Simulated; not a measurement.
Reactions of `CC(C)[CH2][AlH2]`.

Program: an electronic-structure code. Geometries: PBE0-D4/def2-TZVP. ΔE: electronic, gas phase. CCSD(T)/CBS adds triple-zeta CCSD(T) − MP2 to the extrapolated MP2 energy (def2 sets, frozen cores). This one scheme is used for every species. DFT in def2-TZVPP. B3LYP here is the variant with VWN-RPA as its local correlation; programs differ in this. def2 core potentials past Kr. For In outer-core shells are correlated without core-valence functions, which leaves a few kJ/mol of doubt a bond. Each species was taken in one conformer, which may not be the lowest.

```
                                                                    reaction  B3LYP-D4 (kJ/mol)  PBE-D4 (kJ/mol)  PBE0-D4 (kJ/mol)  HF/CBS(def2) (kJ/mol)
                             `CC(C)[CH2][AlH2]` + NH₃ → `CC(C)CN` + `[AlH3]`                 63               66                65                     49
      `CC(C)[CH2][AlH2]` + `C[SiH](N)Cl` → `C[SiH](Cl)[NH][AlH2]` + `CC(C)C`               -122             -113              -115                   -132
                               `CC(C)[CH2][AlH2]` + H₂ → `[AlH3]` + `CC(C)C`                -32              -25               -30                    -63
                      `CC(C)[CH2][AlH2]` + `NBO` → `OB[NH][AlH2]` + `CC(C)C`               -101              -93               -94                   -112
                `CC(C)[CH2][AlH2]` + `NB(O)F` → `OB(F)[NH][AlH2]` + `CC(C)C`               -119             -110              -112                   -132
                                   `CC(C)[CH2][AlH2]` → `[AlH3]` + `C=C(C)C`                106              121               129                     78
        `CC(C)[CH2][AlH2]` + `NC#C[SiH3]` → `[AlH2][NH]C#C[SiH3]` + `CC(C)C`               -126             -117              -118                   -137
            `CC(C)[CH2][AlH2]` + `[OH][AlH2]` → `[AlH2][O][AlH2]` + `CC(C)C`               -180             -164              -169                   -203
`CC(C)[CH2][AlH2]` + `[NH2][InH][Cl]` → `CC(C)[NH][InH][Cl]` + `[CH3][AlH2]`                  7                8                10                     11
             `CC(C)[CH2][AlH2]` + `N[SiH2]N` → `N[SiH2]N[CH2][AlH2]` + `CCC`                 45               47                49                     42
```

Problem. Give the CCSD(T)/CBS values in the same order. (Estimate.)

Solution. The calculation gave: 67, -122, -29, -102, -118, 118, -125, -177, 7, 55 kJ/mol.

Largest T1 diagnostic: 0.014, for `[NH2][InH][Cl]`.

Wall times of runs on species here (2 to 16 atoms): PBE-D4/def2-TZVPP single point (23 runs), 0.1 to 8.5 s each on 2 to 4 threads, plus one NVIDIA H100 GPU for one of the runs; B3LYP-D4/def2-TZVPP single point (23 runs), 0.1 to 15 s each on 2 to 4 threads, plus one NVIDIA H100 GPU for one of the runs; PBE0-D4/def2-TZVP relaxation (23 runs), 0.15 s to 2.6 min each on 2 to 4 threads, plus one NVIDIA H100 GPU for 2 of the runs; PBE0-D4/def2-TZVP vibrational analysis (20 runs), 0.15 s to 8.3 min each on 2 to 4 threads, plus one NVIDIA H100 GPU for one of the runs. They ran on various AMD EPYC, Arm Neoverse and Intel Xeon processors (where recorded). Some hosts and some GPUs were shared, so the times are rough. The program was a development build.
